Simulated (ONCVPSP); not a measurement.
# Building the ONCV potential for No (PBE, scalar-relativistic).

ONCVPSP 4.0.1 input, shortened (lines: element, Z, core and valence counts, functional; n l f; lmax; l rc ep ncon nbas qcut; lloc lpopt rc5 dvloc0; l nproj debl; icmod fcfact rcfact), PBE, scalar-relativistic:

```
  No 102.00   15    2        4      upf
    1    0    2.00
    2    0    2.00
    2    1    6.00
    3    0    2.00
    3    1    6.00
    3    2   10.00
    4    0    2.00
    4    1    6.00
    4    2   10.00
    4    3   14.00
    5    0    2.00
    5    1    6.00
    5    2   10.00
    6    0    2.00
    6    1    6.00
    5    3   14.00
    7    0    2.00
    3
    0    2.80    0.00    5    8    1.80
    1    2.75    0.02    4    8    2.60
    2    2.90    0.31    4    8    3.70
    3    0.95    0.00    3    6   10.50
    3    5    0.95    0.00
    0    2    3.70
    1    2    1.70
    2    2    2.10
    3    0    1.60
    3    4.50    1.60
```

All-electron outer shells of the reference configuration (PBE, scalar-relativistic, ld1.x):

| shell | level (eV) | outermost node (bohr) | outermost maximum (bohr) |
| --- | --- | --- | --- |
| 5f | -5.78 | 0.36 | 0.79 |
| 7s | -4.13 | 1.45 | 3.12 |

(1) Is a potential produced?

Answers

(1) No. ONCVPSP 4.0.1 stopped with "optimize: ERROR ps0norm > uunorm, code will stop": the continuity conditions at rc already need more norm inside rc than the all-electron wave has, so norm conservation cannot be met. It happened in the p channel.

Time and hardware: the ONCVPSP run behind this lasted 1.1 s of wall time on one thread (processor not recorded).
